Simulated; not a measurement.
Born–Oppenheimer molecular dynamics of FGaH$_{2}$ (4 atoms, charge 0, multiplicity 1). It starts from a relaxed structure.

These are results of RKS r2SCAN-D4/def2-SVP, not measurements.

```json
{
 "ensemble": "NVE (velocity Verlet)",
 "time step": "0.25 fs",
 "steps asked": "100",
 "starting velocities drawn for": "1000 K",
 "seed": "795295"
}
```

First frame:

```xyz
4
Properties=species:S:1:pos:R:3
F -0.553 -0.497 1.445
Ga 0.058 0.023 -0.119
H -0.882 -0.329 -1.304
H 1.432 0.743 -0.043
```

Problem. What does the run give?

Solution. All steps were run.

```json
{
 "steps done": "100",
 "time covered": "25 fs",
 "mean temperature over the second half": "445 K",
 "spread of the potential energy over the second half": "17.4 meV per atom",
 "mean potential energy of the second half above the start": "35.9 meV per atom"
}
```

The conserved energy stayed within 0.031 meV per atom of its start (net change 0.0055 meV per atom), so the integration is sound. A run of 0.025 ps of so small a system gives no equilibrium averages.

Problem. What happens to the structure?

Solution. The same pairs are bonded in the first frame and the last. Pairs count as bonded within 1.25 times the sum of covalent radii (0.12 Å more for H–H). The details hang on the random start.

Problem. How do temperature and energy run in time?

Solution. 
```tsv
time (fs)	T (K)	potential energy less start (eV)	conserved less start (meV/atom)
0.0	1000	0.000	0.00
1.2	951	0.013	0.01
2.5	839	0.042	0.02
3.8	729	0.070	0.02
5.0	650	0.090	0.02
6.2	575	0.110	0.01
7.5	461	0.139	0.01
8.8	309	0.179	0.02
10.0	159	0.218	0.03
11.2	59	0.243	0.03
12.5	39	0.249	0.03
13.8	94	0.234	0.02
15.0	191	0.209	0.02
16.2	279	0.186	0.01
17.5	335	0.172	0.01
18.8	380	0.160	0.02
20.0	468	0.138	0.03
21.2	617	0.099	0.02
22.5	772	0.059	0.00
23.8	859	0.036	0.00
25.0	851	0.039	0.01
```

Run time: 55 s on 1 thread of Intel(R) Xeon(R) 6975P-C (Granite Rapids), with other jobs on the host, peak memory 0.22 GiB.
